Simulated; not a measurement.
Isolated molecules relaxed with PBE0-D4/def2-TZVP; ΔE leaves out vibrations. CCSD(T)/CBS is the MP2 limit (def2-TZVPP, def2-QZVPP) plus CCSD(T) − MP2 in def2-TZVPP, frozen cores. This one scheme is used for every species. Functionals use def2-TZVPP. B3LYP here is the variant with VWN-RPA as its local correlation; programs differ in this. def2 core potentials past Kr. For Sn outer-core shells are correlated without core-valence functions, which leaves a few kJ/mol of doubt a bond. Each species was taken in one conformer, which may not be the lowest.

Consider the ligand exchange at the Sn–C bond: `C[CH2][SnH]([F])[F]` + `OC(F)(F)F` → `[F][SnH]([F])[O]C(F)(F)F` + `CC`.

`C[CH2][SnH]([F])[F]`:

Cartesian coordinates in Å:
```
C 0.503 0.745 -1.167
C 0.628 0.529 0.336
Sn -0.745 -0.944 1.017
F -2.475 -0.368 0.419
F -0.425 -2.501 -0.058
H -0.498 1.081 -1.442
H 1.214 1.504 -1.503
H 0.708 -0.172 -1.722
H 1.628 0.190 0.617
H 0.423 1.443 0.897
H -0.961 -1.507 2.606
```

`OC(F)(F)F`:

Cartesian coordinates in Å:
```
O -0.171 0.818 0.701
C 0.062 -0.294 -0.011
F -0.970 -0.614 -0.804
F 0.274 -1.291 0.827
F 1.131 -0.172 -0.809
H -0.327 1.552 0.096
```

`[F][SnH]([F])[O]C(F)(F)F`:

```xyz
9

F     1.107   -1.937    0.993
Sn    1.415   -0.161    0.426
F     2.004   -0.299   -1.364
O    -0.316    0.761    0.408
C    -1.378    0.351   -0.280
F    -1.768    1.272   -1.158
F    -1.122   -0.780   -0.971
F    -2.408    0.100    0.525
H     2.465    0.694    1.421
```

`CC`:

Cartesian coordinates in Å:
```
C 0.252 0.441 -0.565
C -0.252 -0.441 0.565
H 0.007 0.017 -1.541
H -0.190 1.439 -0.520
H 1.338 0.561 -0.522
H -0.007 -0.017 1.541
H 0.190 -1.439 0.520
H -1.337 -0.560 0.522
```

Question: Is it downhill or uphill in electronic energy at CCSD(T)/CBS, and by how much? (An estimate is asked.)

Answer: The calculation gave: Downhill: ΔE = -30.9 kJ/mol.

Question: What do these levels give: PBE0-D4, B3LYP-D4, ωB97X-V, B2PLYP, PBE, r2SCAN, PBE0, HF/def2-TZVPP, CCSD(T)/def2-TZVPP, HF/CBS(def2), MP2/CBS(def2), CCSD/CBS(def2)? (An estimate is asked.)

Answer: The calculation gave: PBE0-D4 -24.9, B3LYP-D4 -32.9, ωB97X-V -35.5, B2PLYP -33.6, PBE -25.1, r2SCAN -33.8, PBE0 -24.8, HF/def2-TZVPP -45.6, CCSD(T)/def2-TZVPP -30.1, HF/CBS(def2) -49.5, MP2/CBS(def2) -27.6, CCSD/CBS(def2) -31.2 kJ/mol.

Largest T1 diagnostic among the species: 0.014.

In def2-TZVPP, CCSD(T) changes the Hartree–Fock value by +15.5 kJ/mol (the triples alone add +0.3 kJ/mol) and MP2 changes it by +18.9 kJ/mol.

Wall times of runs on species here (6 to 11 atoms): PBE0-D4/def2-TZVPP single point (4 runs), 0.65 to 5.5 s each on 2 to 4 threads, plus one NVIDIA H100 GPU for one of the runs; B3LYP-D4/def2-TZVPP single point (4 runs), 0.9 to 9 s each on 2 to 4 threads, plus one NVIDIA H100 GPU for one of the runs; MP2/def2-QZVPP single point (3 runs), 4 to 41 s each on 2 to 4 threads, plus one NVIDIA H100 GPU for one of the runs; CCSD(T)/def2-TZVPP single point (4 runs), 6 s to 10 min each on 2 to 4 threads, plus one NVIDIA H100 GPU for one of the runs; PBE0-D4/def2-TZVP vibrational analysis (3 runs), 20 s to 5.1 min each on 2 to 4 threads; CCSD(T)/def2-QZVPP single point, 4.8 min on 2 threads. The processor was AMD EPYC 7R13 (where recorded). Some hosts and some GPUs were shared with other jobs. The program was a development build.
